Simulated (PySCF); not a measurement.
Choosing a molecule for a target property.

Each SMILES stands for a single optimised conformer of the isolated species, non-relativistic unless stated; the electronic structure was computed with PySCF and density fitting.

The conformers computed, where there is a choice (atom-mapped SMILES and torsion angles):
- `[CH3:1][C:2]([CH3:3])([CH3:4])[PH:5][c:6]1[cH:7][cH:8][cH:9][s:10]1`: C1–C2–P5–C6 74°, C2–P5–C6–C7 -92°
- `[CH3:1][O:2][C:3]([O:4][CH3:5])([O:6][CH3:7])[O:8][CH3:9]`: C1–O2–C3–O4 -55°, O2–C3–O4–C5 176°, O2–C3–O6–C7 65°, O2–C3–O8–C9 54°
- `[CH3:1][N:2]([CH3:3])[CH2:4]/[P:5]=[P:6]/[N:7]([CH3:8])[CH3:9]`: C1–N2–C4–P5 72°, N2–C4–P5–P6 -121°, P5–P6–N7–C8 165°
- `[CH:1]#[C:2][P@@:3](=[S:4])([CH2:5][CH2:6][CH3:7])[CH:8]1[CH2:9][CH2:10]1`: C2–P3–C5–C6 -71°, P3–C5–C6–C7 -175°, C2–P3–C8–C9 166°
- `[CH3:1][C@@:2]1([O:3][CH:4]([F:5])[F:6])[O:7][C@@H:8]1[C:9]#[N:10]`: C1–C2–O3–C4 54°, C2–O3–C4–F5 44°
- `[CH3:1][C:2]#[C:3][CH2:4][SiH2:5][SiH2:6][O:7][CH2:8][CH3:9]`: C3–C4–Si5–Si6 177°, C4–Si5–Si6–O7 172°, Si5–Si6–O7–C8 -178°, Si6–O7–C8–C9 -76°
- `[CH3:1][C:2](=[O:3])[C@@H:4]1[CH2:5][Si@H:6]([C:7]([NH2:8])=[O:9])[O:10]1`: C1–C2–C4–C5 -100°, C5–Si6–C7–N8 -54°, H–N8–C7–Si6 -2°, H–N8–C7–Si6 -178°

The conformers of `CO[C@@H]1CC=C([SiH2][SiH3])C1` aren't listed.

(1) Wanted: HOMO–LUMO gap between 6 eV and 6.9 eV (PBE0/pcSseg-1) and HOMO energy below -6.8 eV (PBE0/pcSseg-1), at GFN2-xTB geometries. Which candidate meets both?
A. `[C-]#[N+]C=C`
B. `COC(OC)(OC)OC`
C. `C[C@@]1(OC(F)F)O[C@@H]1C#N`
D. `CO[C@@H]1CC=C([SiH2][SiH3])C1`
E. `P(/N(C)C)=P\CN(C)C`
F. `C#C[P@@](=S)(CCC)C1CC1`
G. `CC(C)(C)Pc1cccs1`

(2) Wanted: dipole moment above 1.2 D (PBE0/pcSseg-1) and smallest rotational constant above 3 GHz (GFN2-xTB), at GFN2-xTB geometries. Which candidate meets both?
A. `CC(C)(C)Pc1cccs1`
B. `[C-]#[N+]C=C`
C. `CC#CC[SiH2][SiH2]OCC`
D. `O=C([C@H]1O[Si@H](C1)C(N)=O)C`

Results:

(1) A. Computed values:
```csv
species,HOMO–LUMO gap,HOMO energy
P(/N(C)C)=P\CN(C)C,4.25 eV,-5.91 eV
CC(C)(C)Pc1cccs1,5.71 eV,-6.45 eV
C#C[P@@](=S)(CCC)C1CC1,6.27 eV,-6.59 eV
[C-]#[N+]C=C,6.84 eV,-8.17 eV
CO[C@@H]1CC=C([SiH2][SiH3])C1,6.97 eV,-7.08 eV
C[C@@]1(OC(F)F)O[C@@H]1C#N,8.72 eV,-9.07 eV
COC(OC)(OC)OC,9.67 eV,-7.92 eV
```

(2) B. Computed values:
```csv
species,dipole moment,smallest rotational constant
CC#CC[SiH2][SiH2]OCC,1.13 D,0.304 GHz
CC(C)(C)Pc1cccs1,1.36 D,0.591 GHz
[C-]#[N+]C=C,3.39 D,4.989 GHz
O=C([C@H]1O[Si@H](C1)C(N)=O)C,5.38 D,0.649 GHz
```

Run times: 9 timed runs behind this (PBE0/pcSseg-1 NMR shielding; inputs of 7 to 23 atoms) needed 3.4 s to 2.8 min of wall time each (median 58 s), on one thread of various Arm Neoverse and Intel Xeon processors (where recorded). Some hosts were shared, so the times are rough.
